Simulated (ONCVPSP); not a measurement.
## Pseudopotential generation for Hf (Z = 72): ONCV, PBE, scalar-relativistic.

```json
{
 "Element": "hafnium",
 "Generator": "ONCVPSP 4.0.1",
 "Type": "optimised norm-conserving Vanderbilt (ONCV)",
 "Functional": "PBE",
 "Relativity": "scalar-relativistic",
 "Frozen core": "[Kr] 4d10 4f14",
 "Valence charge": "12",
 "Reference configuration": "5s2 5p6 5d2 6s2",
 "Partial waves": "5s+6s: rc 1.95 bohr, ncon 3, nbas 7, qcut 6 1/bohr, 2 projectors; 5p: rc 1.35 bohr, ncon 3, nbas 6, qcut 5.8 1/bohr, 2 projectors, debl 4 Ha; 5d: rc 3.15 bohr, ncon 5, nbas 9, qcut 4.2 1/bohr, 3 projectors, debl 2.3 Ha; f scattering state at 0.35 Ha: rc 3.25 bohr, ncon 3, nbas 6, qcut 4 1/bohr, 2 projectors, debl 3.8 Ha",
 "Local potential": "polynomial inside 0.85 bohr (lpopt 5, dvloc0 -1 Ha)",
 "Core correction": "Teter function, parameters optimised by the program"
}
```

All-electron outer shells of the reference configuration (PBE, scalar-relativistic, ld1.x):

```tsv
shell	level (eV)	outermost node (bohr)	outermost maximum (bohr)
5s	-67.02	0.55	1.01
5p	-35.57	0.60	1.16
4f	-16.83	–	0.45
6s	-5.11	1.37	2.89
5d	-2.69	0.67	1.69
```

(1) Estimate the cutoffs (Ha) at which the residual kinetic energy of the hardest occupied pseudo-wave falls to 1 and 0.1 mHa per electron.

(2) What does a ghost test show?

(3) Which valence shell sets the plane-wave cutoff?

Answers

(1) 50 Ha and 86 Ha.

(2) Ghosts flagged at negative energy: s at -203.1 eV; GHOST(+) flagged for d at 136.7 eV, p at 137.5 eV. A true bound ghost makes a file unfit for plane-wave use.

(3) 5p: 50 Ha for 1 mHa per electron, against 12 Ha for 5s.

Its largest configuration-test error is +2.4 meV (5s2 5p6 5d2 6s0). 1 of 4 tests not solved or not reliable.

Timing: the ONCVPSP run behind this took 7.2 s on one thread (processor not recorded).
